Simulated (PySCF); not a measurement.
# NMR problem set

- σ from GIAO-PBE0/pcSseg-1
- geometry: GFN2-xTB
- code: PySCF
- rapidly exchanging positions averaged, no relativistic terms, one computed conformer, gas phase

Chemical shifts δ = σref − σ; TMS for 1H (σ = 31.72 ppm), 13C (σ = 186.93 ppm), all at this level. Splittings of carbon signals by F and P are missing where no couplings were computed. Where no couplings were computed, multiplicities follow the n + 1 count of equivalent neighbours, and m marks all less simple cases (inequivalent or close neighbours, rings, F or P nearby). Acid and N–H amide carbonyl carbons lie up to 10 ppm further downfield in solution (hydrogen bonding). Shifts are as computed. Against solution values, carbons near 30 ppm lie about +3 ppm off and those near 130 ppm about +5 ppm; carbons on Cl a further +6 ppm. Of 1309 compounds with measured shifts, 239 miss one by over three times the rms of a fit or turn the order of signals round; such compounds aren't used in these exercises. Carbons bonded to Cl come out too deshielded. OH and NH positions are gas-phase values without hydrogen bonding to other molecules.

(1) C7H13NSi. 1H NMR (400 MHz, computed): δ 6.99 (m, 1H), 4.63 (s, 3H), 4.26 (m, 1H), 4.01 (m, 1H), 3.97 (q, 1H), 2.03 (s, 3H), 1.26 (d, 3H). 13C{1H} NMR (computed): δ 146.3 (CH), 89.7 (CH2), 88.5 (C), 87.0 (C), 52.1 (CH), 27.7 (CH3), 4.6 (CH3). Give a structure.

(2) C8H9ClSi. 1H NMR (500 MHz, computed): δ 6.20 (t, 1H), 5.93 (t, 1H), 4.80 (m, 2H), 3.41 (s, 2H), 3.05 (d, 2H), 1.57 (t, 1H). 13C{1H} NMR (computed): δ 160.6 (C), 158.2 (C), 120.8 (CH), 120.5 (CH), 86.1 (C), 78.0 (CH), 43.9 (CH2), 35.3 (CH2). Give a structure.

(3) C3H9F3OSi2. 1H NMR (600 MHz, computed): δ 5.38 (sept, 1H), 4.97 (m, 2H), 0.40 (d, 6H). 13C{1H} NMR (computed): δ 138.5 (C), 1.6 (CH3). Give a structure.

(4) C4H11NOSi2. 1H NMR (400 MHz, computed): δ 7.12 (m, 1H), 6.00 (m, 1H), 5.07 (br s, 1H), 4.45 (s, 3H), 4.25 (d, 3H), 3.21 (d, 2H). 13C{1H} NMR (computed): δ 177.5, 160.4, 125.6, 47.6. Identify the compound.

Answers

(1) `C[C@@H](N(C=C)[SiH3])C#CC`. The formula gives 3 degrees of unsaturation (no ring in the answer). 7 carbon signals for 7 carbons: no two carbons are equivalent. Carbon types of the structure: 2 × C, 2 × CH, 1 × CH2, 2 × CH3, leaving 3 H on heteroatoms. δC 146.3: alkene carbon bearing nitrogen; an sp2 carbon further deshielded by the attached heteroatom. δC 89.7: β carbon of an enol-ether or enamine type C=C; the O or N lone pair pushes π density onto this β carbon and shields it. δC 88.5, 87.0: alkyne carbon; sp carbons lie upfield of alkene carbons because the cylindrical π system leaves one tensor component strongly shielded. δC 52.1: propargylic sp3 CH bonded to N; the inductive effect lowers its shielding.

This is the structure that produced the data.

(2) `C#CCC1=C[SiH2]C=C(Cl)C1`. Rings plus π bonds: 5 (1 ring in the answer). 8 carbon signals for 8 carbons: no two carbons are equivalent. Carbon types of the structure: 3 × C, 3 × CH, 2 × CH2, leaving 2 H on heteroatoms. δC 160.6, 158.2: fully substituted alkene carbon; an sp2 carbon of a C=C bond. δC 120.8, 120.5: alkene CH; as expected for a trigonal carbon in a double bond. δC 86.1: alkyne carbon; sp carbons lie upfield of alkene carbons because the cylindrical π system leaves one tensor component strongly shielded. δC 78.0: terminal alkyne carbon; the triple bond shields along its axis, which puts it between sp3 and sp2 carbons.

The shifts were computed for this structure.

(3) SMILES C[SiH](C)O[SiH2]C(F)(F)F. The formula gives 0 degrees of unsaturation. 2 carbon signals for 3 carbons: some carbons are equivalent by symmetry or fast rotation. Carbon types of the structure: 1 × C, 2 × CH3, leaving 3 H on heteroatoms. δC 138.5: CF3 carbon; 3 electronegative neighbours deshield it. δC 1.6: methyl carbon bonded to Si; an electropositive neighbour leaves it electron-rich and shielded. δH 5.38: hydrogen on a silicon bonded to 2 C, O. δH 0.40: hydrogen on a methyl carbon bonded to Si; an electropositive neighbour shields it, as in TMS itself.

The shifts were computed for this structure.

(4) SMILES O=C(C/C=C\[SiH3])N[SiH3]. The formula gives 2 degrees of unsaturation (no ring in the answer). 4 carbon signals for 4 carbons: no two carbons are equivalent. Carbon types of the structure: 1 × C, 2 × CH, 1 × CH2, leaving 7 H on heteroatoms. δC 177.5: amide carbonyl carbon; lone-pair donation from the attached heteroatom keeps it upfield of a ketone carbonyl. δC 160.4, 125.6: alkene CH; the olefinic region. δC 47.6: sp3 CH2 α to a carbonyl; the adjacent C=O deshields it moderately. δH 7.12, 6.00: hydrogen on an alkene CH; a vinylic proton, deshielded by the sp2 carbon and the C=C anisotropy.

The data come from this structure; uniqueness wasn't tested.

Cost: 4 timed runs behind this (PBE0/pcSseg-1 NMR shielding; inputs of 18 to 22 atoms) took 36 to 89 s of wall time each, on one thread of various Arm Neoverse and Intel Xeon processors. The hosts were shared, so the times are rough.
